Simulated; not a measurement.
Coupled-cluster diagnostics for [Re(1,7-C2B9H11)(CO)3]- (C₅H₁₁B₉O₃Re⁻).

Geometry of the singlet (PBE-D4/def2-SVP):

```xyz
29

B    -0.5136   -1.8233   -1.5434
B     0.1815   -2.1194    0.0717
B    -1.4824   -1.5255   -0.0765
B     0.1011   -0.2422   -2.1078
B    -0.3956   -0.8216    1.1464
B    -1.5319   -0.3712   -1.4244
B     1.1847    0.4232   -0.8452
B    -0.5030    1.0258   -0.9950
B     1.1564   -1.3312   -1.1853
C    -1.3999    0.1547    0.1906
C     1.1335   -0.7496    0.4160
C    -0.4132    3.1301    1.1400
C     2.1070    2.2246    1.3728
C     0.1889    1.3101    3.0713
O    -0.9540    4.1714    1.0815
O     3.1842    2.6845    1.4638
O     0.0394    1.1919    4.2297
Re    0.3952    1.3921    1.1487
H    -2.3325    0.5657    0.6003
H     2.0376   -0.9949    0.9895
H    -0.7743   -2.7404   -2.2943
H     0.4858   -3.1972    0.5333
H    -2.4644   -2.1441    0.2705
H     0.2878   -0.0127   -3.2850
H    -0.6133   -1.1457    2.2910
H    -2.5697   -0.1886   -2.0236
H     2.2299    0.9424   -1.1767
H    -0.9205    2.0672   -1.4566
H     2.1554   -1.8761   -1.6031
```

In the def2 sets Re takes a core potential; there is no spin–orbit coupling. Correlated methods freeze 17 core orbitals; core or outer-core shells of Re are correlated, in sets that lack core-valence functions.

Problem. Estimate the CCSD(T) correlation energy, the shares of MP2 and (T), T1 and the reference's ⟨S²⟩ for: charge -1, singlet, own geometry in def2-SVP; and the rough time on 2 threads of AMD EPYC 7R13 on a shared host and a share (18 GiB) of an NVIDIA H100 80GB HBM3.

Solution. 
```json
{"state": "charge -1, singlet, own geometry", "basis": "def2-SVP", "correlation (eV)": "-73.207", "MP2 share (%)": "96.8", "(T) share (%)": "5.2", "T1": "0.018", "⟨S²⟩ (pure)": "0.00 (0.00)", "wall time": "35 s"}
```
Customary marks for T1 are 0.02 (closed shells), 0.045 (open shells) and about 0.05 (3d metals). T1 stays under 0.02 throughout.
